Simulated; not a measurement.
No9+, 93 electrons, occupied as [Rn] 5f7. Calculated with a radial shooting solver on a logarithmic mesh with Libxc functionals: Dirac Kohn-Sham, BLYP, spin-unpolarised, spherical densities, finite nucleus; open shells fill j = l - 1/2 first; Fermi nuclear charge, rms radius 5.9 fm (estimated from 0.836 A^(1/3) + 0.57 fm).

Radial electron density D(r) = 4 pi r^2 rho(r):

```
   r/bohr * D(r) (the largest magnitude, 201, reaches the edge; | marks zero)
 0.001013 |          *
 0.001351 |               *
 0.001787 |                    *
 0.002384 |                          *
 0.003179 |                                 *
  0.00424 |                                        *
 0.005656 |                                            *
 0.007543 |                                             *
  0.01006 |                                           *
  0.01342 |                                        *
  0.01775 |                                        *
  0.02368 |                                              *
  0.03158 |                                                     *
  0.04212 |                                                     *
  0.05618 |                                             *
  0.07494 |                                               *
  0.09995 |                                                      *
   0.1333 |                                             *
   0.1764 |                                   *
   0.2352 |                                        *
   0.3138 |                                *
   0.4185 |                 *
   0.5582 |              *
   0.7444 |          *
   0.9929 |     *
    1.324 |  *
    1.752 |*
    2.337 *
    3.117 *
```

D(r) has 4 maxima, at r = 0.00713, 0.0359, 0.102, 0.247 bohr, and minima at 0.0155, 0.0633, 0.178 bohr, inside which lie 2.14, 10.76, 30.25 electrons.

The run behind this took 0.19 s on one thread (processor not recorded).
